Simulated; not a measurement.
`C[B](C)[ZnH]` + `N=CBr` → `C/N=C\Br` + `C[BH][ZnH]`  (substitution at a C–B bond)

Calculated with an electronic-structure code (gas phase, PBE0-D4/def2-TZVP geometries, no zero-point term in ΔE). CBS: MP2 limit from def2 TZ/QZ plus the TZ coupled-cluster correction, frozen cores. Functionals use def2-TZVPP. B3LYP here is the variant with VWN-RPA as its local correlation; programs differ in this. For Br outer-core shells are correlated without core-valence functions, which leaves a few kJ/mol of doubt a bond. Scalar relativity is left out up to krypton. Each species was taken in one conformer, which may not be the lowest.

```
             level  ΔE (kJ/mol)  difference from CCSD(T)/CBS
            PBE-D4         45.8                         -3.3
         r2SCAN-D4         46.8                         -2.3
           PBE0-D4         48.9                         -0.2
          B3LYP-D4         45.1                         -4.0
           ωB97X-V         48.8                         -0.3
           ωB97M-V         53.0                          3.9
            B2PLYP         45.2                         -3.9
               PBE         45.4                         -3.7
            r2SCAN         46.6                         -2.5
              PBE0         48.5                         -0.6
             B3LYP         44.5                         -4.6
     HF/def2-TZVPP         45.5                         -3.6
    MP2/def2-TZVPP         48.5                         -0.6
SCS-MP2/def2-TZVPP         45.9                         -3.2
   CCSD/def2-TZVPP         49.8                          0.7
CCSD(T)/def2-TZVPP         48.3                         -0.8
     HF/def2-QZVPP         45.6                         -3.5
    MP2/def2-QZVPP         49.0                         -0.1
SCS-MP2/def2-QZVPP         46.5                         -2.6
      HF/CBS(def2)         45.6                         -3.5
     MP2/CBS(def2)         49.3                          0.2
    CCSD/CBS(def2)         50.6                          1.5
       CCSD(T)/CBS         49.1                            0
```

Largest T1 diagnostic among the species: 0.014.

From PBE to PBE0 (25 % exact exchange), in def2-TZVPP and without D4, ΔE moves by +3.1 kJ/mol.

Wall-clock times of runs on species here (5 to 11 atoms): PBE-D4/def2-TZVPP single point (4 runs), 1.4 to 2.9 s each on 2 to 4 threads; B3LYP-D4/def2-TZVPP single point (4 runs), 2.1 to 5 s each on 2 to 4 threads; B97M-V/def2-TZVPP single point (3 runs), 5.5 to 11 s each on 2 to 4 threads; wB97M-V/def2-TZVPP single point (4 runs), 6 to 12 s each on 2 to 4 threads; CCSD(T)/def2-QZVPP single point, 20 s on one NVIDIA H100 GPU, with 2 threads; PBE0-D4/def2-TZVP vibrational analysis (3 runs), 40 s to 2.2 min each on 2 to 4 threads. They ran on various AMD EPYC and Arm Neoverse processors (where recorded). Some hosts and some GPUs were shared, so the times are rough. The program was a development build.
